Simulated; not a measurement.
C8H17CuOS⁻, that is Cu(THT)(OtBu) with one electron more. Charge -1, multiplicity 2. Geometry PBE-D4/def2-SVP; atoms count from 1.

Cartesian coordinates in Å:
```
Cu -0.9747 -0.1619 0.1395
S -1.3064 -0.9441 -1.9539
C -1.7778 1.6552 0.0137
C -1.5105 2.4452 -1.2581
C -1.9545 1.7682 -2.5647
C -1.1145 0.5575 -2.9895
H -1.3921 2.1949 0.9096
H -2.8722 1.4953 0.1558
H -2.0105 3.4506 -1.2218
H -0.4209 2.6749 -1.3411
H -3.0181 1.4490 -2.4751
H -1.9176 2.5221 -3.3889
H -1.3942 0.2687 -4.0281
H -0.0415 0.8582 -3.0285
O -0.2174 -1.0604 1.6261
C 1.1395 -1.3509 1.6354
C 1.9776 -0.1191 1.2053
C 1.5450 -1.7616 3.0725
C 1.4311 -2.5192 0.6601
H 3.0766 -0.2949 1.2518
H 1.7078 0.1592 0.1636
H 1.7257 0.7416 1.8595
H 1.3271 -0.9256 3.7697
H 2.6206 -2.0321 3.1638
H 0.9311 -2.6299 3.3901
H 1.0933 -2.2296 -0.3579
H 0.8402 -3.4076 0.9664
H 2.5073 -2.8037 0.6248
```

Single mean-field runs in def2-TZVP are fitted with def2-universal-jkfit.

**Question.** Estimate the Mulliken populations from the PBE0/def2-TZVP orbitals of the program.

**Answer.** 
| atom | charge (e) | spin (α − β) | d electrons |
| --- | --- | --- | --- |
| Cu1 | 0.21 | 0.41 | 9.59 |
| S2 | -0.46 | 0.22 | – |
| C3 | -0.31 | 0.33 | – |
| C4 | -0.18 | -0.03 | – |
| C5 | -0.14 | 0.01 | – |
| C6 | -0.16 | -0.01 | – |
| H7 | 0.08 | -0.01 | – |
| H8 | 0.05 | -0.01 | – |
| H9 | 0.05 | 0.02 | – |
| H10 | 0.07 | 0.00 | – |
| H11 | 0.07 | 0.00 | – |
| H12 | 0.05 | 0.00 | – |
| H13 | 0.08 | 0.00 | – |
| H14 | 0.08 | 0.00 | – |
| O15 | -0.57 | 0.06 | – |
| C16 | 0.36 | 0.00 | – |
| C17 | -0.37 | 0.00 | – |
| C18 | -0.35 | 0.00 | – |
| C19 | -0.37 | 0.01 | – |
| H20 | 0.07 | 0.00 | – |
| H21 | 0.11 | 0.00 | – |
| H22 | 0.09 | 0.00 | – |
| H23 | 0.09 | 0.00 | – |
| H24 | 0.07 | 0.00 | – |
| H25 | 0.09 | 0.00 | – |
| H26 | 0.13 | 0.00 | – |
| H27 | 0.08 | 0.00 | – |
| H28 | 0.06 | 0.00 | – |
Mulliken values depend strongly on the basis.

**Question.** Where does the spin sit?

**Answer.** Summed by element: Cu 0.41, S 0.22, C 0.31, H 0.01, O 0.06, of 1 unpaired in all. Largest on single atoms: Cu1 0.41, C3 0.33, S2 0.22.

**Question.** And the Mayer bond orders between heavy atoms (over 0.3)?

**Answer.** Cu1–S2 0.80 (2.26 Å); Cu1–C3 0.73 (1.99 Å); Cu1–O15 0.76 (1.89 Å); S2–C6 1.07 (1.83 Å); C3–C4 1.08 (1.52 Å); C4–C5 1.01 (1.54 Å); C5–C6 0.99 (1.53 Å); O15–C16 1.06 (1.39 Å); C16–C17 0.93 (1.55 Å); C16–C18 0.93 (1.55 Å); C16–C19 0.96 (1.55 Å).
